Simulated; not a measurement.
C$_{3}$HF$_{9}$O$_{3}$Si, SMILES `FC(F)(F)O[SiH](OC(F)(F)F)OC(F)(F)F` at its PBE0-D4/def2-TZVP geometry, where that method's forces vanish. The species carries charge 0 and has multiplicity 1.

```xyz
17

F     0.4548   -0.8685   -3.4157
C    -0.2560   -0.0417   -2.6607
F    -0.4434    1.0814   -3.3345
F    -1.4554   -0.6063   -2.4518
O     0.3783    0.2055   -1.5058
Si   -0.0528   -0.2088    0.0201
O    -1.2803    0.7985    0.4261
C    -2.0553    0.7895    1.5199
F    -1.6340   -0.1187    2.4136
F    -3.3083    0.4933    1.2017
F    -2.0430    1.9764    2.1045
O     1.2099    0.2205    0.9726
C     2.4072   -0.3674    1.1059
F     3.3777    0.5073    0.8963
F     2.5493   -0.8646    2.3271
F     2.5602   -1.3751    0.2327
H    -0.4089   -1.6212    0.1481
```

Q: What forces (eV/Å) does r2SCAN-D4/def2-TZVPP give on these atoms in the Gaussian-basis code of the program? (An estimate is asked.)

A: The calculation gave: 
```
F1   0.207 -0.242 -0.227
C2   0.070  0.024  0.088
F3  -0.055  0.328 -0.198
F4  -0.381 -0.176  0.073
O5   0.188  0.076  0.225
Si6 -0.021 -0.084  0.009
O7   0.137  0.045 -0.267
C8   0.053  0.011 -0.102
F9   0.141 -0.287  0.281
F10 -0.371 -0.085 -0.089
F11  0.002  0.347  0.172
O12 -0.253  0.167  0.016
C13 -0.099  0.059  0.006
F14  0.285  0.255 -0.061
F15  0.047 -0.146  0.359
F16  0.044 -0.316 -0.282
H17  0.006  0.023 -0.002
```

Wall-clock times of runs on this molecule (17 atoms): PBE0-D4/def2-TZVPP single point, 2.1 s; r2SCAN-D4/def2-TZVPP single point, 2.4 s; PBE0-D4/def2-TZVP relaxation, 44 s. They ran on one NVIDIA H100 GPU, with 10 threads of AMD EPYC 7R13. The hosts were shared, and the program was a development build.
